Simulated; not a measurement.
Fl, configuration [Rn] 5f14 6d10 7s2 7p1.5 7d0.5 (fractional occupations, a model configuration). Method: scalar-relativistic Kohn-Sham, r2SCAN, spin-unpolarised, spherical densities, finite nucleus; meta-GGA in the generalised Kohn-Sham scheme; Fermi nuclear charge, rms radius 6.1 fm (estimated from 0.836 A^(1/3) + 0.57 fm); computed with a radial shooting solver on a logarithmic mesh with Libxc functionals.

Local quantities along the radius. ELF = 1/(1 + alpha^2) is the electron localisation function; alpha = (tau - tau_W)/tau_unif compares the Pauli kinetic energy density with that of the uniform gas; -r V(r) is the screened charge that the Kohn-Sham potential presents (atomic units); 4 pi r^2 rho is in e/bohr. tau is taken from the large components.

r (bohr),ELF,alpha,-r V(r),4 pi r^2 rho
0.0005292,1.000,0.01060,113.6,40.67
0.0007646,1.000,0.01397,113.3,59.21
0.001105,1.000,0.01940,113.0,83.47
0.001596,0.999,0.02881,112.5,112.9
0.002306,0.998,0.04689,111.9,144.4
0.003359,0.992,0.08750,111.0,171.5
0.004853,0.966,0.1883,109.7,183.0
0.007011,0.820,0.4690,107.9,173.2
0.01013,0.451,1.104,105.4,153.8
0.01464,0.352,1.357,102.3,159.0
0.02115,0.630,0.7671,98.26,207.3
0.03056,0.752,0.5740,92.95,240.8
0.04415,0.471,1.059,86.17,203.7
0.06379,0.425,1.164,78.06,202.2
0.09216,0.695,0.6625,68.69,239.5
0.1332,0.376,1.288,57.81,173.1
0.1939,0.615,0.7907,46.59,186.1
0.2802,0.557,0.8921,35.57,130.4
0.4049,0.404,1.215,25.65,77.25
0.585,0.622,0.7798,17.08,69.68
0.8452,0.431,1.149,10.38,34.57
1.221,0.566,0.8752,5.974,19.07
1.764,0.508,0.9837,3.292,8.376
2.549,0.376,1.288,1.866,2.647
3.683,0.182,2.118,1.116,0.6465
5.322,0.049,4.419,0.7234,0.1332
7.751,0.001,25.84,0.5046,0.02951
11.2,0.007,11.58,0.5157,0.03290
16.18,0.014,8.525,0.5352,0.03335
23.38,0.004,14.98,0.3821,0.009906
33.78,0.000,98.57,0.1173,0.0004060

On this mesh the ELF has minima near r = 0.012, 0.053, 0.13, 0.34, 0.85 bohr, which separate the shells, and maxima near 0.031 (0.75), 0.092 (0.69), 0.23 (0.70), 0.49 (0.63), 1.2 (0.57).

Self-consistent cycle (total energy in hartree, residual of the potential): 1: -49232.07522, 2e+01; 2: -49237.23932, 1e+01; 3: -49237.33641, 2e+00; 4: -49237.05819, 3e-01; 5: -49237.19153, 2e-02; 6: -49237.20599, 2e-03; 7: -49237.20619, 1e-03; 8: -49237.20636, 6e-04; 9: -49237.20629, 5e-05; 10: -49237.20629, 7e-05; 11: -49237.20629, 3e-06.

Run time: the calculation behind this took 0.19 s of wall time on one thread (processor not recorded).
